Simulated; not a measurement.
Species: Hs11+. Configuration: [Rn] 5f11.

Method: scalar-relativistic Kohn-Sham, PBEsol, spin-polarised, spherical densities, finite nucleus; open shells are filled with parallel spins first (spin-orbit coupling, left out, can overturn this in heavy ions); Fermi nuclear charge, rms radius 5.97 fm (estimated from 0.836 A^(1/3) + 0.57 fm); computed with a radial shooting solver on a logarithmic mesh with Libxc functionals.

Energy parts (hartree):
total: -42481.4680
kinetic: 54562.3824
electron-nucleus: -111060.1131
Hartree: 14635.6752
exchange-correlation: -619.4124

Orbitals (lengths in bohr, moments of r in powers of bohr; r(max) is where P^2 peaks; r(90%) holds 90 % of the orbital's charge):
| orbital | occ. | eigenvalue (hartree) | <r^2> | r(90%) | r(max) | <r^4> |
|---|---|---|---|---|---|---|
| 1s down | 1 | -6404.027 | 0.0001599 | 0.0199 | 0.005806 | 7.850e-08 |
| 1s up | 1 | -6404.027 | 0.0001599 | 0.0199 | 0.005806 | 7.850e-08 |
| 2s up | 1 | -1286.203 | 0.002336 | 0.0696 | 0.03684 | 9.802e-06 |
| 2s down | 1 | -1286.202 | 0.002336 | 0.0696 | 0.03684 | 9.802e-06 |
| 2p up | 3 | -992.8843 | 0.002341 | 0.0717 | 0.03348 | 0.00001108 |
| 2p down | 3 | -992.8827 | 0.002341 | 0.0717 | 0.03347 | 0.00001108 |
| 3s up | 1 | -346.2162 | 0.01512 | 0.169 | 0.1060 | 0.0003469 |
| 3s down | 1 | -346.1889 | 0.01511 | 0.169 | 0.1060 | 0.0003469 |
| 3p up | 3 | -267.4957 | 0.01764 | 0.185 | 0.1133 | 0.0004874 |
| 3p down | 3 | -267.4656 | 0.01764 | 0.185 | 0.1133 | 0.0004874 |
| 3d up | 5 | -215.8332 | 0.01498 | 0.175 | 0.09360 | 0.0003890 |
| 3d down | 5 | -215.8086 | 0.01498 | 0.175 | 0.09360 | 0.0003890 |
| 4s up | 1 | -101.6735 | 0.06771 | 0.350 | 0.2348 | 0.006529 |
| 4s down | 1 | -101.6549 | 0.06771 | 0.350 | 0.2348 | 0.006529 |
| 4p up | 3 | -76.14077 | 0.08395 | 0.392 | 0.2598 | 0.01018 |
| 4p down | 3 | -76.12484 | 0.08393 | 0.392 | 0.2598 | 0.01017 |
| 4d up | 5 | -56.46300 | 0.09048 | 0.413 | 0.2623 | 0.01238 |
| 4d down | 5 | -56.44497 | 0.09045 | 0.413 | 0.2623 | 0.01237 |
| 4f up | 7 | -37.64493 | 0.08270 | 0.408 | 0.2217 | 0.01157 |
| 4f down | 7 | -37.61784 | 0.08266 | 0.408 | 0.2218 | 0.01155 |
| 5s up | 1 | -30.42167 | 0.2642 | 0.683 | 0.4701 | 0.09666 |
| 5s down | 1 | -30.34738 | 0.2638 | 0.683 | 0.4698 | 0.09640 |
| 5p up | 3 | -21.96882 | 0.3477 | 0.788 | 0.5335 | 0.1697 |
| 5p down | 3 | -21.87918 | 0.3474 | 0.787 | 0.5331 | 0.1695 |
| 5d up | 5 | -14.87053 | 0.4460 | 0.903 | 0.5873 | 0.2894 |
| 5d down | 5 | -14.77548 | 0.4460 | 0.904 | 0.5869 | 0.2899 |
| 6s up | 1 | -10.20820 | 1.049 | 1.36 | 0.9293 | 1.506 |
| 6s down | 1 | -10.14217 | 1.055 | 1.36 | 0.9307 | 1.523 |
| 5f up | 7 | -8.25575 | 0.6455 | 1.12 | 0.6556 | 0.6650 |
| 5f down | 4 | -8.16491 | 0.6493 | 1.12 | 0.6554 | 0.6754 |
| 6p up | 3 | -7.73790 | 1.474 | 1.61 | 1.095 | 2.977 |
| 6p down | 3 | -7.69279 | 1.484 | 1.62 | 1.098 | 3.020 |
| 6d up | 0 | -5.57404 | 2.155 | 1.96 | 1.310 | 6.435 |
| 6d down | 0 | -5.54676 | 2.172 | 1.97 | 1.315 | 6.537 |
| 7s up | 0 | -4.87214 | 3.600 | 2.48 | 1.784 | 17.19 |
| 7s down | 0 | -4.85629 | 3.619 | 2.49 | 1.789 | 17.38 |

The highest occupied level is 6p down at -209.33 eV. The electron density at the nucleus is 2.816e+07 e/bohr^3 (large components only). For comparison, the ionisation energy in NIST's Atomic Spectra Database is 227 eV (theoretical). In exact Kohn-Sham theory the highest level is minus the ionisation energy, but local and semilocal functionals leave it too shallow, through self-interaction and a potential that decays too fast; potentials with the right tail come closer. The density falls to 0.001 e/bohr^3 at r = 2.41 bohr.

Timing: the calculation behind this took 0.33 s of wall time on one thread (processor not recorded).
